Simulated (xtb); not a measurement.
Hg, charge +2, singlet (GFN-xTB shapes and energies of metal compounds can be far from the true ones) (a state made from the parent by changing its charge); GFN0-xTB (xtb).

Here is a job for xtb.
```
$ xtb mol.xyz --gfn 0 --chrg 2 --uhf 0 --json

# file mol.xyz
1

Hg     0.00000000     0.00000000     0.00000000
```

Write the output that xtb gives for this input, abridged.


```
   ID    Z sym.   atoms
    1   80 Hg     1

           -------------------------------------------------
          |                Calculation Setup                |
           -------------------------------------------------

           -------------------------------------------------
          |                 G F N 0 - x T B                 |
           -------------------------------------------------

          ...................................................
          :                      SETUP                      :
          :.................................................:
          :  # basis functions                   4          :
          :  # atomic orbitals                   4          :
          :  # shells                            2          :
          :  # electrons                         0          :
          :  electronic temp.          300.0000000     K    :
          :  accuracy                    1.0000000          :
          :  -> integral cutoff          0.2500000E+02      :
          :  -> integral neglect         0.1000000E-07      :
          ...................................................

         :::::::::::::::::::::::::::::::::::::::::::::::::::::
         ::                     SUMMARY                     ::
         :::::::::::::::::::::::::::::::::::::::::::::::::::::
         :: total energy               4.635645924544 Eh    ::
         :: gradient norm              0.000000000000 Eh/a0 ::
         :: HOMO-LUMO gap              0.000000000000 eV    ::
         ::.................................................::
         :: H0 energy                  0.000000000000 Eh    ::
         :: repulsion energy           0.000000000000 Eh    ::
         :: electrostat energy         4.635645924544 Eh    ::
         :: -> Gsolv                   0.000000000000 Eh    ::
         ::    -> Gsasa                0.000000000000 Eh    ::
         ::    -> Gshift               0.000000000000 Eh    ::
         :: dispersion energy          0.000000000000 Eh    ::
         :: short-range corr.          0.000000000000 Eh    ::
         :: add. restraining           0.000000000000 Eh    ::
         :: total charge               2.000000000000 e     ::
         :::::::::::::::::::::::::::::::::::::::::::::::::::::

           -------------------------------------------------
          |                Property Printout                |
           -------------------------------------------------

    * Orbital Energies and Occupations

         #    Occupation            Energy/Eh            Energy/eV
      -------------------------------------------------------------
         1                         -0.5603067             -15.2467 (LUMO)
         2                         -0.0902422              -2.4556
         3                         -0.0902422              -2.4556
         4                         -0.0902422              -2.4556
      -------------------------------------------------------------
                  HL-Gap           -0.5603067 Eh          -15.2467 eV
             Fermi-level            0.0000000 Eh            0.0000 eV

     #   Z          covCN         q      C6AA      α(0)
     1  80 Hg       0.000     2.000   209.823    28.173

 Mol. C6AA /au·bohr⁶  :        209.822502
 Mol. C8AA /au·bohr⁸  :      21062.310873
 Mol. α(0) /au        :         28.172674

Wiberg/Mayer (AO) data.
largest (>0.10) Wiberg bond orders for each atom

 ---------------------------------------------------------------------------
     #   Z sym  total        # sym  WBO       # sym  WBO       # sym  WBO
 ---------------------------------------------------------------------------
     1  80 Hg   0.000
 ---------------------------------------------------------------------------

 dipole moment from electron density (au)
     X       Y       Z
   0.0000   0.0000   0.0000  total (Debye):    0.000

           -------------------------------------------------
          | TOTAL ENERGY                4.635645924544 Eh   |
          | GRADIENT NORM               0.000000000000 Eh/α |
          | HOMO-LUMO GAP             -15.246721100000 eV   |
           -------------------------------------------------

normal termination of xtb
```
